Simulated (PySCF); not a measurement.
Substituent effects on chemical shifts

Parent skeleton `[CH:1]#[C:2][C:3](=[O:4])[OH:5]`; one hydrogen on atom 1 is replaced by X. Hydrogens on one atom are averaged.

[PySCF: NMR shieldings at PBE0/pcSseg-1/GIAO; structure optimised with GFN2-xTB; relativity neglected; one computed conformer; gas phase]

Referencing at the same level of theory: $^{13}$C against TMS; $^{17}$O against H2O.

Parent (X = H): C1 84.6, C2 77.9, C3 157.2, O4 460.8, O5 217.6 ppm. Effects are Δδ = δ(X) − δ(H), positive for deshielding.

(1) Give Δδ (ppm) for X = CF=CF2, allyl, CN, CF3.

(2) Which position responds most, and to which substituents?

## Answers

(1) 
```
     X               SMILES     C1     C2    C3     O4    O5
CF=CF2  O=C(O)C#CC(F)=C(F)F   -5.2  +28.2  -0.5   -5.9  -6.2
 allyl        C=CCC#CC(=O)O  +11.1   +1.9  +1.0   -7.0  -1.2
    CN         N#CC#CC(=O)O  -15.8   -4.8  -1.1  +13.8  -0.6
   CF3    O=C(O)C#CC(F)(F)F   -6.0   +4.8  -1.7   +5.4  -3.4
```

(2) C2: from -4.8 ppm with CN to +28.2 ppm with CF=CF2.

Unscaled 17O shifts of doubly bonded oxygen tend to come out too high, by tens of ppm or more. Experimental scales use liquid or dissolved standards, which lie at an offset from isolated H2O (liquid H2O: subtract about 36 ppm).

Run times: 5 timed runs behind this (PBE0/pcSseg-1 NMR shielding; inputs of 7 to 14 atoms) needed 5.9 to 19 s of wall time each (median 14 s), on one thread of various AMD EPYC, Arm Neoverse and Intel Xeon processors (where recorded). Some hosts were shared, so the times are rough.
